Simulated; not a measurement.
Reactions of C₂H₆FNOSi (`O=CNC(F)[SiH3]`).

Isolated molecules relaxed with PBE0-D4/def2-TZVP; ΔE leaves out vibrations. CCSD(T)/CBS adds triple-zeta CCSD(T) − MP2 to the extrapolated MP2 energy (def2 sets, frozen cores). This one scheme is used for every species. For Br, Ga, Ge outer-core shells are correlated without core-valence functions, which leaves a few kJ/mol of doubt a bond. Scalar relativity is left out up to krypton. One conformer a species, not always the lowest.

(1) Order these by ΔE at CCSD(T)/CBS, lowest first. (Best estimate.)
A. `O=CNC(F)[SiH3]` + `O[CH2][GeH3]` → `O[CH2][GeH2][SiH3]` + `O=CNCF`
B. `O=CNC(F)[SiH3]` + `NCBCl` → `[SiH3]NCBCl` + `O=CNCF`
C. `O=CNC(F)[SiH3]` → `O=CNCF` + `[SiH2]`
D. `O=CNC(F)[SiH3]` + HBr → `FC([SiH3])Br` + `NC=O`
E. `O=CNC(F)[SiH3]` + `CBS` → `CBS[SiH3]` + `O=CNCF`
F. `O=CNC(F)[SiH3]` + `[OH][Ga]([Cl])[Cl]` → `[SiH3][O][Ga]([Cl])[Cl]` + `O=CNCF`
G. `O=CNC(F)[SiH3]` → `C=C[Si](N)(O)F`
H. `O=CNC(F)[SiH3]` + `N#CO` → `N#COC(F)[SiH3]` + `NC=O`

Largest T1 diagnostic: 0.016, for `NC=O`.

Answers

(1) G (-459.2 kJ/mol), F (-123.7 kJ/mol), E (-77.1 kJ/mol), B (-62.4 kJ/mol), A (-43.2 kJ/mol), D (+10.9 kJ/mol), H (+24.0 kJ/mol), C (+209.8 kJ/mol).

Wall-clock times of runs on species here (2 to 12 atoms): PBE0-D4/def2-TZVP relaxation (17 runs), 1.3 to 81 s each; PBE0-D4/def2-TZVP vibrational analysis (12 runs), 0.9 s to 3.8 min each. They ran on 2 to 4 threads of various AMD EPYC, Arm Neoverse and Intel Xeon processors (where recorded). Some hosts were shared, so the times are rough. The program was a development build.
